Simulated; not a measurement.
Task: Charge is removed step by step from the 5p (averaged over the sub-levels emptied) level of Ir2+, starting from [Xe] 4f14 5d7. Level of theory: Dirac Kohn-Sham, PBE, spin-unpolarised, spherical densities, finite nucleus; open shells are shared between the two j in proportion to 2j + 1; Fermi nuclear charge, rms radius 5.4032 fm (a radial shooting solver on a logarithmic mesh with Libxc functionals). At the starting occupation the eigenvalue is -73.205 eV. Estimate the energy to remove one whole electron from this level, the eigenvalue at the end, and how far E(n) bends from a straight line.

Result: Delta-SCF 80.824 eV; final eigenvalue -88.668 eV; the deviation from the straight line is -1.934 eV at 0.5 electron removed, the largest on the grid computed. Slater's transition state (half an electron removed) gives 80.768 eV. Integrating minus the eigenvalue over the occupation (Janak's theorem) gives 80.824 eV. The mean slope of the eigenvalue, de/dn, is 15.5 eV per electron.

Timing: 5 timed runs behind this took 0.17 to 0.18 s of wall time each (median 0.17 s), on one thread (processor not recorded).
